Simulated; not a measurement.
All-electron atom: Th in [Rn] 5f1 6d1 7p2 (not the ground configuration).

All-electron calculation, scalar-relativistic Kohn-Sham, PBE, spin-polarised, spherical densities, finite nucleus; open shells are filled with parallel spins first (spin-orbit coupling, left out, can overturn this in heavy ions); Fermi nuclear charge, rms radius 5.7848 fm. Program: a radial shooting solver on a logarithmic mesh with Libxc functionals.

Energy parts (hartree):
part                       energy
total                 -26433.2701
kinetic                30776.4702
electron-nucleus      -66635.2275
Hartree                 9878.9180
exchange-correlation    -453.4308

Orbitals (lengths in bohr, moments of r in powers of bohr; r(max) is where P^2 peaks):
orbital  occ.  eigenvalue (hartree)    r(max)
1s up       1             -4039.061  0.008453
1s down     1             -4039.061  0.008453
2s up       1             -749.0228   0.04996
2s down     1             -749.0223   0.04996
2p up       3             -627.2758   0.04243
2p down     3             -627.2753   0.04243
3s up       1             -187.6828    0.1412
3s down     1             -187.6801    0.1412
3p up       3             -153.6674    0.1434
3p down     3             -153.6646    0.1434
3d up       5             -123.0432    0.1171
3d down     5             -123.0409    0.1171
4s up       1             -47.13004    0.3150
4s down     1             -47.12786    0.3150
4p up       3             -36.00150    0.3356
4p down     3             -35.99962    0.3356
4d up       5             -24.42500    0.3390
4d down     5             -24.42294    0.3390
4f up       7             -12.03028    0.2963
4f down     7             -12.02731    0.2963
5s up       1             -10.32536    0.6601
5s down     1             -10.31525    0.6600
5p up       3              -6.93913    0.7330
5p down     3              -6.92583    0.7328
5d up       5              -3.28766    0.8354
5d down     5              -3.26988    0.8348
5f up       1              -0.14087     1.176
5f down     0              -0.11089     1.170
6s up       1              -1.68825     1.423
6s down     1              -1.65833     1.421
6p up       3              -0.88575     1.698
6p down     3              -0.85201     1.695
6d up       1              -0.16595     2.464
6d down     0              -0.12481     2.445
7p up       2              -0.09487     4.838

The highest occupied level is 7p up at -2.582 eV. The configuration is held as typed, so some empty levels lie below it. The electron density at the nucleus is 5.728e+06 e/bohr^3 (large components only). Summed over all electrons, <r^2> = 133.9 bohr^2, which gives a Langevin (diamagnetic) susceptibility term of -106 x 10^-6 cm^3/mol. The spin density at the nucleus is -12.705 e/bohr^3 (1s -0.197, 2s -0.330, 3s -1.249, 4s 1.559, 5s -6.645, 6s -5.844).

Cost: the calculation behind this took 0.25 s on one thread (processor not recorded).
